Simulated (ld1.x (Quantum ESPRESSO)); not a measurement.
## Rh: PAW pseudisation with PBE, scalar-relativistic reference atom.

```json
{
 "Element": "Rh (Z = 45)",
 "Generator": "ld1.x (Quantum ESPRESSO) 7.5",
 "Type": "PAW",
 "Functional": "PBE",
 "Relativity": "scalar-relativistic",
 "Frozen core": "[Ar] 3d10",
 "Valence charge": "17",
 "Reference configuration": "4s2 4p6 4d8 5s0 5p0 (charge +1)",
 "Partial waves": "4s (bound): rcut 1.25, rcutus 1.30 bohr; 5s (bound, empty): rcut 1.25, rcutus 1.30 bohr; 4p (bound): rcut 1.55, rcutus 1.90 bohr; 5p (bound, empty): rcut 1.55, rcutus 1.90 bohr; 4d (bound): rcut 1.20, rcutus 1.60 bohr; 4d channel at -0.45 Ry: rcut 1.20, rcutus 1.60 bohr",
 "Local potential": "all-electron potential smoothed inside 1.10 bohr (lloc = -1)",
 "Core correction": "Bessel-smoothed model core inside 1.10 bohr",
 "Augmentation charge": "BESSEL, radius 0.95 bohr"
}
```

Calculated quality:

```
Largest excitation error                  : +47 meV (all-electron minus pseudo) for 4s2 4p6 4d6 5s0 5p0, out of 7 test configurations
Lowest eigenvalue of the overlap operator : -0.35 (p channel); it is negative, so in a basis up to 400 Ry S is not positive definite and the file is unfit for use
```

The ghost test of this file was not conclusive. Its overlap operator is not positive definite in a basis up to 400 Ry (lowest eigenvalue p -0.35), so the file is unfit for use: the generalised eigenproblem breaks down once the basis is large enough, and its test numbers describe a broken file.

Generation and tests took about 5.6 s on one core of a shared server CPU.
